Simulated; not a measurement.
Reactions of C$_{2}$H$_{2}$BrN (`N#CCBr`).

Isolated molecules relaxed with PBE0-D4/def2-TZVP; ΔE leaves out vibrations. CCSD(T)/CBS adds triple-zeta CCSD(T) − MP2 to the extrapolated MP2 energy (def2 sets, frozen cores). This one scheme is used for every species. DFT in def2-TZVPP. def2 core potentials past Kr. For Br, I outer-core shells are correlated without core-valence functions, which leaves a few kJ/mol of doubt a bond. Scalar relativity is left out up to krypton. One conformer a species, not always the lowest. Close contacts that the SMILES don't draw, and that count in the energies: O···B 1.68 Å in `BCO`.

```
                                 reaction  CCSD(T)/CBS(def2) (kJ/mol)
`N#CCBr` + `CCCCCC` → `CCCCCCCBr` + `C#N`                          -7
       `N#CCBr` + `OCF` → `N#CCOCF` + HBr                          23
           `N#CCBr` + HI → `BrCI` + `C#N`                          23
           `N#CCBr` + H–F → `N#CCF` + HBr                           ?
      `N#CCBr` + `BCO` → `BCOC#N` + `CBr`                           ?
  `N#CCBr` + acetylene → `C#CC#N` + `CBr`                         -20
```

**Question.** Fill in the missing values. (Best estimate.)

**Answer.** Computed: `N#CCBr` + H–F → `N#CCF` + HBr: +40.2 kJ/mol; `N#CCBr` + `BCO` → `BCOC#N` + `CBr`: +41.7 kJ/mol.

Largest T1 diagnostic: 0.015, for `C#CC#N`.

Wall-clock times of runs on species here (2 to 23 atoms): PBE0-D4/def2-TZVPP single point (16 runs), 0.15 to 11 s each on 2 to 4 threads, plus one NVIDIA H100 GPU for 2 of the runs; PBE0-D4/def2-TZVP vibrational analysis (13 runs), 1.2 s to 1.9 min each on 2 threads. They ran on various AMD EPYC and Arm Neoverse processors (where recorded). Some hosts and some GPUs were shared, and the program was a development build.
